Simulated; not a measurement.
Values are calculated unless marked as measured or tabulated.
All-electron atom: Th XVII in [Xe] 4f14 5d6. Level of theory: scalar-relativistic Kohn-Sham, r2SCAN, spin-polarised, spherical densities, finite nucleus; open shells are filled with parallel spins first (spin-orbit coupling, left out, can overturn this in heavy ions); meta-GGA in the generalised Kohn-Sham scheme; Fermi nuclear charge, rms radius 5.7848 fm (a radial shooting solver on a logarithmic mesh with Libxc functionals).

Normalised radial functions P(r) = r R(r), r in bohr:

```
   r/bohr * 5s up, o 5s down, + 5p up (the largest magnitude, 1.46, reaches the edge; | marks zero, & curves that meet)
0.0005558                             + &
0.0007295                             + &
0.0009499                             + *o
 0.001247                             +  &
 0.001637                             +  &
 0.002131                             +   &
 0.002797                             +    &
 0.003672                             |+   &
 0.004781                             |+   &
 0.006275                             | +  &
 0.008237                             | +  &
  0.01073                             |  &
  0.01408                             |&   +
  0.01833                           & |     +
  0.02406                        &    |      +
  0.03158                      &      |      +
  0.04113                     &       |     +
  0.05398                        &    |  +
  0.07085                          +  | &
  0.09226                    +        |        &
   0.1211                   +         |          &
    0.159                         +   |  &
    0.207                   &         |      +
   0.2717             &               |              +
   0.3566                       &     |        +
   0.4643                      +      |             &
   0.6095      +                      |                          &
      0.8    +                        |                      &
    1.042             +               |           &
    1.367                       +     |  &
    1.795                            +&
    2.337                             &
```

5s up: eigenvalue -564.71 eV, 4 radial nodes at r = 0.0160, 0.0657, 0.170, 0.386 bohr, <r> = 0.685 bohr, 90 % of the charge inside 0.962 bohr. 5s down: eigenvalue -559.22 eV, 4 radial nodes at r = 0.0160, 0.0657, 0.170, 0.386 bohr, <r> = 0.682 bohr, 90 % of the charge inside 0.959 bohr. 5p up: eigenvalue -467.39 eV, 3 radial nodes at r = 0.0614, 0.176, 0.417 bohr, <r> = 0.756 bohr, 90 % of the charge inside 1.07 bohr.

Timing: the run behind this needed 0.17 s of wall time on one thread (processor not recorded).
